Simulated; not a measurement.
`CO[SiH](N)F` + `[CH3]`• → `CO[Si](N)F`• + CH₄  (hydrogen abstraction from the Si–H bond)

Gas-phase electronic energies from the program, PBE0-D4/def2-TZVP geometries. CBS: MP2 limit from def2 TZ/QZ plus the TZ coupled-cluster correction, frozen cores. This one scheme is used for every species. Functionals use def2-TZVPP. B3LYP here is the variant with VWN-RPA as its local correlation; programs differ in this. Open shells (•) are unrestricted, without spin–orbit coupling. Each species was taken in one conformer, which may not be the lowest.

`CO[SiH](N)F`:

Z-matrix (Å, degrees):
```
C
O 1 1.411
H 1 1.091 2 108.1
H 1 1.094 2 111.6 3 -119.6
H 1 1.095 2 111.1 3 118.9
Si 2 1.626 1 125.0 3 170.1
F 6 1.604 2 106.8 1 -41.8
N 6 1.685 2 106.6 1 -164.8
H 6 1.478 2 114.6 1 73.5
H 8 1.005 6 122.1 2 -160.8
H 8 1.006 6 122.4 2 38.9
```

`[CH3]`•:

Cartesian coordinates in Å:
```
C 0.000 0.000 0.000
H -1.075 -0.031 -0.101
H 0.628 -0.386 -0.790
H 0.447 0.417 0.890
```

`CO[Si](N)F`•:

Z-matrix (Å, degrees):
```
C
O 1 1.418
H 1 1.093 2 110.4
H 1 1.091 2 108.1 3 -119.0
H 1 1.094 2 111.3 3 121.2
Si 2 1.627 1 125.2 3 -81.0
F 6 1.606 2 111.4 1 59.3
N 6 1.716 2 110.2 1 -55.4
H 8 1.009 6 118.4 2 159.2
H 8 1.009 6 118.8 2 -61.5
```

CH₄:

```xyz
5

C     0.000    0.000    0.000
H     1.008    0.409    0.061
H    -0.323   -0.319    0.990
H    -0.006   -0.854   -0.677
H    -0.680    0.765   -0.375
```

```csv
level,ΔE (kJ/mol),difference from CCSD(T)/CBS
PBE-D4,-65.5,-25.7
r2SCAN-D4,-45.5,-5.7
PBE0-D4,-52.2,-12.4
B3LYP-D4,-47.0,-7.2
ωB97M-V,-38.7,1.1
B2PLYP,-43.6,-3.8
PBE,-65.2,-25.4
PBE0,-52.0,-12.2
B3LYP,-46.4,-6.6
MP2/def2-TZVPP,-47.2,-7.4
SCS-MP2/def2-TZVPP,-40.1,-0.3
CCSD(T)/def2-TZVPP,-38.9,0.9
MP2/def2-QZVPP,-47.9,-8.1
SCS-MP2/def2-QZVPP,-40.5,-0.7
HF/CBS(def2),-9.2,30.6
CCSD/CBS(def2),-34.7,5.1
CCSD(T)/CBS,-39.8,0
```

Largest T1 diagnostic among the species: 0.013.

In def2-TZVPP, CCSD(T) changes the Hartree–Fock value by −30.4 kJ/mol (the triples alone add −5.1 kJ/mol) and MP2 changes it by −38.7 kJ/mol. From PBE to PBE0 (25 % exact exchange), in def2-TZVPP and without D4, ΔE moves by +13.2 kJ/mol.

CCSD(T)/CBS has its own doubt, a few kJ/mol and more with outer-core shells, so smaller differences from it don't rank the levels.

Wall-clock times of runs on species here (4 to 11 atoms): PBE0-D4/def2-TZVPP single point (4 runs), 0.25 to 6.5 s each on 2 to 4 threads; PBE-D4/def2-TZVPP single point (4 runs), 0.3 to 4.8 s each on 2 to 4 threads; r2SCAN-D4/def2-TZVPP single point (4 runs), 0.6 to 9.5 s each on 2 to 4 threads; wB97M-V/def2-TZVPP single point (4 runs), 0.9 to 19 s each on 2 to 4 threads; CCSD(T)/def2-QZVPP single point (2 runs), 4.8 to 8.5 s each on 2 threads; PBE0-D4/def2-TZVP relaxation (4 runs), 0.85 to 30 s each on 2 to 4 threads, plus one NVIDIA H100 GPU for one of the runs. The processor was AMD EPYC 7R13 (where recorded). Some hosts and some GPUs were shared, so the times are rough. The program was a development build.
